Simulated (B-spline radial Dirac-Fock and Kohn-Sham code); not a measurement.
# Th⁵⁺: non-radiative channels of the L1 vacancy

System: thorium as Th⁵⁺ in the configuration [Xe] 4f14 5d10 6s2 6p5.

Input file task.json (cfg lists n, l and occupation; rrms is the nuclear radius in fm):

```json
{"items": [{
  "Z": 90,
  "q": 5,
  "cfg": [[1, 0, 2], [2, 0, 2], [2, 1, 6], [3, 0, 2], [3, 1, 6], [3, 2, 10], [4, 0, 2], [4, 1, 6], [4, 2, 10], [4, 3, 14], [5, 0, 2], [5, 1, 6], [5, 2, 10], [6, 0, 2], [6, 1, 5]],
  "A": 232,
  "rrms": 5.7848,
  "do": ["binding", "quiet", "decay"],
  "holes": ["K", "L1", "L2", "L3", "M1", "M2", "M3", "M4", "M5", "N1", "N2", "N3", "N4", "N5", "N6", "N7"]
}]}
```

Run with: `python xray_run.py task.json out`

The computed values come from a radial B-spline solver: independent-particle rates on relativistic LDA orbitals of the hole state (multipoles up to L = 3, Coulomb Auger matrix elements, transition energies from Dirac-Fock). Kinetic energies are configuration averages from the vacuum level; the two-hole energies are estimated from single-hole states.

| transition | kinetic energy (eV) | width (meV) | share (%) |
| --- | --- | --- | --- |
| L1-L2N6 | 334.7 | 202 | 1.5 |
| L1-L2N7 | 344.6 | 270 | 2.0 |
| L1-L3M4 | 486.6 | 3440 | 25.8 |
| L1-L3M5 | 656.0 | 4260 | 32.0 |
| L1-L3N1 | 2724.5 | 252 | 1.9 |
| L1-L3N3 | 3091.7 | 127 | 0.9 |
| L1-L3N4 | 3344.8 | 500 | 3.8 |
| L1-L3N5 | 3385.2 | 595 | 4.5 |
| L1-L3N6 | 3726.7 | 352 | 2.6 |
| L1-L3N7 | 3736.8 | 426 | 3.2 |
| L1-L3O5 | 4007.6 | 106 | 0.8 |
| L1-M1M2 | 10306.0 | 161 | 1.2 |
| L1-M1M3 | 11096.2 | 239 | 1.8 |
| L1-M1M4 | 11639.8 | 179 | 1.3 |
| L1-M1M5 | 11800.2 | 217 | 1.6 |
| L1-M4M5 | 13487.9 | 298 | 2.2 |

Coster-Kronig rates are the weakest part of this model and often come out 1.5 to 2.5 times too large. The listed channels hold 87 % of the non-radiative rate. Summed by principal shells, of 13.3 eV in all: LLM 57.8 %, LLN 21.2 %, LMM 10.5 %, LMN 4.5 %, LLO 3.9 %, LMO 0.9 %.
